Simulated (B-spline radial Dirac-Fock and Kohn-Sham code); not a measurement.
**Np⁹²⁺: scattering cross sections and density moments**

System: Np⁹²⁺ in the configuration 1s1.

The run's input, task.json:

```json
{"items": [{
  "Z": 93,
  "q": 92,
  "cfg": [[1, 0, 1]],
  "A": 237,
  "rrms": 5.7436,
  "do": ["scatter"],
  "s": [0.0, 0.05, 0.1, 0.15, 0.2, 0.25, 0.3, 0.35, 0.4, 0.45, 0.5, 0.6, 0.7, 0.8, 0.9, 1.0, 1.1, 1.2, 1.4, 1.6, 1.8, 2.0, 2.5, 3.0, 3.5, 4.0, 5.0, 6.0],
  "pz": [0, 0.1, 0.2, 0.3, 0.4, 0.5, 0.6, 0.8, 1.0, 1.2, 1.4, 1.6, 1.8, 2.0, 2.5, 3.0, 4.0, 5.0, 7.0, 10.0, 15.0, 20.0, 30.0, 40.0, 60.0, 100.0],
  "hv_scatter": [8047.8, 10000, 20000, 30000, 50000, 100000, 500000, 1000000]
}]}
```

Run with: `python xray_run.py task.json out`

Level of theory: configuration-average Dirac-Fock orbitals; a radial atomic solver.

```
Sum of ⟨r⟩                          : 0.01330 bohr
Sum of ⟨r²⟩                         : 0.0002484 bohr²
Sum of ⟨1/r⟩                        : 125.90 per bohr
Langevin diamagnetic susceptibility : -0.000197 × 10⁻⁶ cm³/mol
Lamb shielding (α²/3)Σ⟨1/r⟩         : 2235 ppm
```

Coherent scattering is the Thomson cross section weighted by f₀², without anomalous dispersion; incoherent scattering is Klein-Nishina weighted by S. The Lamb formula is the non-relativistic shielding expression. Electron correlation is left out. A dash stands where the photon energy is too low for the approximation behind that column; near and below the binding energies the other columns are rough too.

```csv
hν (keV),coherent (b),incoherent (b),incoherent per electron (b)
8.0478,0.6647,–,–
10,0.6645,–,–
20,0.6621,–,–
30,0.6582,–,–
50,0.6460,–,–
100,0.5941,–,–
500,0.1666,–,–
1000,0.05461,–,–
```

Values without a named source are computed, but for edge energies of neutral atoms, which are taken from tables.
